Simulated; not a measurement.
Question: The lawrencium ion Lr62+, 41 electrons, occupied as [Kr] 4d5 (the NIST ground configuration). All-electron calculation, Dirac Kohn-Sham, LB94 model potential, spin-unpolarised, spherical densities, finite nucleus; open shells fill j = l - 1/2 first; Fermi nuclear charge, rms radius 5.95 fm (estimated from 0.836 A^(1/3) + 0.57 fm). Program: a radial shooting solver on a logarithmic mesh with Libxc functionals. Some entries of the table are withheld. Estimate them.

| orbital | occ. | eigenvalue (eV) | <r^2> (bohr^2) | r(max) (bohr) |
|---|---|---|---|---|
| 1s1/2 | 2 | (1) | 0.0001866 | 0.006489 |
| 2s1/2 | 2 | -33694.88 | 0.002687 | 0.04039 |
| 2p1/2 | 2 | -32821.33 | (2) | 0.02763 |
| 2p3/2 | 4 | -25937.02 | (3) | 0.03815 |
| 3s1/2 | 2 | -11400.17 | 0.01720 | 0.1145 |
| 3p1/2 | 2 | -10993.21 | 0.01518 | 0.1050 |
| 3p3/2 | 4 | -9322.829 | 0.02078 | 0.1251 |
| 3d3/2 | 4 | -8693.169 | 0.01531 | (4) |
| 3d5/2 | 6 | -8377.169 | 0.01674 | (5) |
| 4s1/2 | 2 | -5293.751 | 0.06935 | 0.2444 |
| 4p1/2 | 2 | -5108.474 | (6) | (7) |
| 4p3/2 | 4 | -4553.802 | (8) | (9) |
| 4d3/2 | 4 | -4272.036 | 0.07720 | (10) |
| 4d5/2 | 1 | -4165.792 | 0.08180 | (11) |

Answer: 
(1) 1s1/2 eigenvalue (eV): -157355.8
(2) 2p1/2 <r^2> (bohr^2): 0.001789
(3) 2p3/2 <r^2> (bohr^2): 0.002937
(4) 3d3/2 r(max) (bohr): 0.09515
(5) 3d5/2 r(max) (bohr): 0.1003
(6) 4p1/2 <r^2> (bohr^2): 0.06684
(7) 4p1/2 r(max) (bohr): 0.2381
(8) 4p3/2 <r^2> (bohr^2): 0.08439
(9) 4p3/2 r(max) (bohr): 0.2706
(10) 4d3/2 r(max) (bohr): 0.2535
(11) 4d5/2 r(max) (bohr): 0.2618

Timing: the run behind this took 0.13 s of wall time on one thread (processor not recorded).
